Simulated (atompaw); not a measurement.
## Plane-wave convergence, PAW (atompaw) potential for Li (Z = 3)

atompaw 4.2.0.5 input, output lines left out:

```
Li 3
GGA-PBE scalarrelativistic loggrid 1500 logderivrange -6 5 276
2 2 0 0 0 0
2 0 1
2 1 0
0 0 0
v
v
v
1
3.00 2.40 3.00 2.30
n
y
1.4
n
custom rrkj gramschmidtortho sinc
2 0 troulliermartins
0.50
3.00
3.00
3.00
```

The pseudo-atom Hamiltonian at the reference potential is diagonalised in spherical Bessel functions j_l(qr) that vanish at 20 bohr, with q² up to the cutoff. All-electron valence levels (Ry): 1s -3.8112, 2s -0.2112, 2p -0.0801.

Q: How do the lowest levels (Ry) of each channel move with the cutoff, and are there ghosts?

A:

```csv
cutoff (Ry),s #1,s #2,s #3,p #1,p #2,d #1,f #1,Σ f·Δε (mRy)
8,-0.2112,0.0042,0.0985,-0.0800,0.0384,0.0439,0.0982,7199.7
21,-2.0930,-0.2112,0.0051,-0.0801,0.0384,0.0439,0.0982,3436.3
45,-3.2594,-0.2112,0.0051,-0.0801,0.0384,0.0439,0.0982,1103.5
90,-3.7261,-0.2112,0.0050,-0.0801,0.0384,0.0439,0.0982,170.1
160,-3.8064,-0.2112,0.0050,-0.0801,0.0384,0.0439,0.0982,9.5
300,-3.8110,-0.2112,0.0050,-0.0801,0.0384,0.0439,0.0982,0.3
400,-3.8111,-0.2112,0.0050,-0.0801,0.0384,0.0439,0.0982,0.0
```

Result: no extra level below or beside the all-electron valence levels (s, p, d, f tested); 10 mRy is reached at 160 Ry and 1 mRy at 230 Ry.

The atompaw run behind this needed 1 s (wall time) on one thread (processor not recorded).
